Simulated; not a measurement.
The holmium ion Ho+, 66 electrons, occupied as [Xe] 4f11 6p1 (not the ground configuration).

Calculated with a radial shooting solver on a logarithmic mesh with Libxc functionals: non-relativistic Kohn-Sham, r2SCAN, spin-polarised, spherical densities, point nucleus; open shells are filled with parallel spins first (spin-orbit coupling, left out, can overturn this in heavy ions); meta-GGA in the generalised Kohn-Sham scheme; relativity is left out, which matters for an element this heavy.

Energy parts (hartree):
part                       energy
total                 -12068.8383
kinetic                12065.3630
electron-nucleus      -28676.5465
Hartree                 4801.7477
exchange-correlation    -259.4025

Orbitals (lengths in bohr, moments of r in powers of bohr; <r^-3> diverges for s and p1/2; r(90%) holds 90 % of the orbital's charge):
orbital,occ.,eigenvalue (hartree),<1/r>,<r^-3>,r(90%)
1s up,1,-1906.487,66.45,-,0.0402
1s down,1,-1906.487,66.45,-,0.0402
2s up,1,-307.4252,15.51,-,0.147
2s down,1,-307.4245,15.51,-,0.147
2p up,3,-293.0401,15.52,10350,0.132
2p down,3,-293.0393,15.52,10350,0.132
3s up,1,-68.67485,5.897,-,0.360
3s down,1,-68.60066,5.901,-,0.360
3p up,3,-62.18703,5.831,2149,0.352
3p down,3,-62.11926,5.834,2152,0.352
3d up,5,-50.12829,5.729,370.1,0.324
3d down,5,-50.07947,5.732,370.6,0.324
4s up,1,-13.62631,2.512,-,0.797
4s down,1,-13.49809,2.510,-,0.797
4p up,3,-11.01515,2.414,471.9,0.824
4p down,3,-10.88621,2.412,470.9,0.825
4d up,5,-6.34395,2.205,68.89,0.898
4d down,5,-6.21433,2.202,68.66,0.899
4f up,7,-0.58185,1.669,10.57,1.36
4f down,4,-0.46476,1.642,10.28,1.42
5s up,1,-1.92339,0.9492,-,1.99
5s down,1,-1.87603,0.9347,-,2.01
5p up,3,-1.23118,0.8352,58.89,2.28
5p down,3,-1.19632,0.8216,56.15,2.31
6p up,1,-0.23133,0.2514,4.333,6.94

The highest occupied level is 6p up at -6.295 eV. Virial ratio -V/T = 2.00029. The spin density at the nucleus is 1.188 e/bohr^3 (1s -0.019, 2s -0.159, 3s -2.982, 4s 1.089, 5s 3.259). The density falls to 0.001 e/bohr^3 at r = 4.67 bohr. Spin moment in Bohr magnetons: 4.

The run behind this took 0.25 s on one thread (processor not recorded).
